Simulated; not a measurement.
Reaction (substitution at a C–C bond): `O=CC(F)BF` + NH₃ → `NC=O` + `FBCF`

Program: an electronic-structure code. Geometries: PBE0-D4/def2-TZVP. ΔE: electronic, gas phase. CCSD(T)/CBS adds triple-zeta CCSD(T) − MP2 to the extrapolated MP2 energy (def2 sets, frozen cores). This one scheme is used for every species. Functionals use def2-TZVPP. Each species was taken in one conformer, which may not be the lowest.

`O=CC(F)BF`:

```xyz
9

O     1.048    1.262   -1.297
C     0.633    0.152   -1.142
C    -0.485   -0.209   -0.186
F    -0.813   -1.541   -0.365
B    -0.120    0.093    1.325
F     0.094    1.338    1.678
H     1.038   -0.727   -1.688
H    -1.352    0.407   -0.466
H    -0.043   -0.776    2.142
```

NH₃:

```xyz
4

N    -0.265   -0.090   -0.031
H    -0.075    0.726   -0.600
H    -0.065    0.164    0.928
H     0.406   -0.800   -0.297
```

`NC=O`:

```xyz
6

N     0.243   -0.395    0.513
C    -0.233    0.380   -0.485
O    -0.805    1.431   -0.332
H     0.124   -0.098    1.467
H     0.711   -1.262    0.322
H    -0.040   -0.056   -1.485
```

`FBCF`:

```xyz
7

F    -1.232   -0.125   -1.461
B    -0.739    0.371   -0.347
C     0.547   -0.236    0.303
F     1.088   -1.304   -0.386
H    -1.300    1.303    0.160
H     0.322   -0.557    1.331
H     1.314    0.547    0.400
```

CCSD(T)/CBS gives -47.8 kJ/mol.

Question: Another level gave -55.7 kJ/mol. Which?
A. PBE0-D4/def2-TZVPP
B. MP2/def2-TZVPP
C. CCSD(T)/def2-TZVPP
D. ωB97X-V/def2-TZVPP

Answer: D. ωB97X-V -55.7, CCSD(T)/def2-TZVPP -47.4, PBE0-D4 -60.4, MP2/def2-TZVPP -51.4 kJ/mol.

Largest T1 diagnostic among the species: 0.016.

The D4 term adds +3.9 kJ/mol with B3LYP and +2.2 kJ/mol with PBE0; it sums over pairs of atoms, weighted by their polarisabilities, and B3LYP, whose exchange is more repulsive, gets the larger term. In def2-TZVPP, CCSD(T) changes the Hartree–Fock value by +12.6 kJ/mol (the triples alone add +0.7 kJ/mol) and MP2 changes it by +8.6 kJ/mol.

B3LYP here is the variant with VWN-RPA as its local correlation; programs differ in this.

CCSD(T)/CBS has its own doubt, a few kJ/mol and more with outer-core shells, so smaller differences from it don't rank the levels.

Wall-clock times of runs on species here (4 to 9 atoms): PBE0-D4/def2-TZVPP single point (4 runs), 0.3 to 2.2 s each; wB97X-V/def2-TZVPP single point (4 runs), 0.75 to 6.5 s each; PBE0-D4/def2-TZVP vibrational analysis (3 runs), 7 to 57 s each; PBE0-D4/def2-TZVP relaxation (4 runs), 1.9 to 38 s each; CCSD(T)/def2-TZVPP single point (4 runs), 1.6 s to 2.5 min each. They ran on 2 to 4 threads of various AMD EPYC and Arm Neoverse processors. The hosts were shared with other jobs. The program was a development build.
